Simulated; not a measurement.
Results of a calculation; reference values are marked as such.
Species: neutral meitnerium. Configuration: [Rn] 5f14 6d7 7s2 (a chosen configuration; the ground configuration is not known). Level of theory: scalar-relativistic Kohn-Sham, SCAN, spin-polarised, spherical densities, finite nucleus; open shells are filled with parallel spins first (spin-orbit coupling, left out, can overturn this in heavy ions); meta-GGA in the generalised Kohn-Sham scheme; Fermi nuclear charge, rms radius 6.02 fm (estimated from 0.836 A^(1/3) + 0.57 fm) (a radial shooting solver on a logarithmic mesh with Libxc functionals).

Normalised radial functions P(r) = r R(r), r in bohr:

r	6d up	6d down
0.001178	0.0000	0.0000
0.001888	0.0001	0.0001
0.003003	0.0004	0.0004
0.004814	0.0012	0.0012
0.007718	0.0040	0.0039
0.01227	0.0122	0.0121
0.01968	0.0349	0.0348
0.03155	0.0859	0.0855
0.05018	0.1594	0.1587
0.08044	0.1710	0.1702
0.1279	-0.0246	-0.0245
0.2051	-0.2502	-0.2491
0.3288	0.0484	0.0483
0.523	0.3699	0.3680
0.8384	-0.1849	-0.1851
1.344	-0.7671	-0.7642
2.138	-0.6566	-0.6509
3.427	-0.2888	-0.2952
5.451	-0.0659	-0.0746
8.739	-0.0057	-0.0079

6d up: eigenvalue -6.616 eV, 3 radial nodes at r = 0.123, 0.315, 0.752 bohr, <r> = 1.97 bohr, 90 % of the charge inside 3.04 bohr. 6d down: eigenvalue -5.450 eV, 3 radial nodes at r = 0.123, 0.315, 0.751 bohr, <r> = 1.99 bohr, 90 % of the charge inside 3.10 bohr.

Cost: the calculation behind this took 0.36 s (wall time) on one thread (processor not recorded).
